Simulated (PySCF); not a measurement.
B3LYP has the VWN-RPA correlation part, as in Gaussian. Delta-SCF ions had no search for a lower state. Excitations are Tamm–Dancoff values on a coarser integration grid. The basis has no diffuse functions, so Rydberg states are missing or too high.

Cartesian coordinates (Å):
```xyz
14

Na     0.0381     0.0807    -1.1499
Cl    -0.0547    -0.1247     1.8096
O      2.1836    -0.3619    -0.3105
H      1.7197    -0.3578     0.5732
H      2.7846     0.4026    -0.2435
O      0.3973     2.1907    -0.1881
H     -0.3666     2.7961    -0.1744
H      0.3023     1.6933     0.6720
O     -2.1593     0.4099    -0.3926
H     -2.7548    -0.3581    -0.4702
H     -1.7508     0.2832     0.5091
O     -0.3802    -2.1387    -0.5122
H     -0.3376    -1.7651     0.4125
H      0.3786    -2.7501    -0.5350
```
Charge 0, spin multiplicity 1.

Problem. Give the vertical ionisation energy (Delta-SCF), charge on the central atom (meta-Löwdin) and S1–T1 gap (TDA) at the level B3LYP-D3(BJ)/def2-TZVP // PBE-D3(BJ)/def2-SVP (PySCF 2.14.0).

Solution. 
- vertical ionisation energy (Delta-SCF): 9.98 eV
- charge on the central atom (meta-Löwdin): 0.79 e
- S1–T1 gap (TDA): 0.12 eV
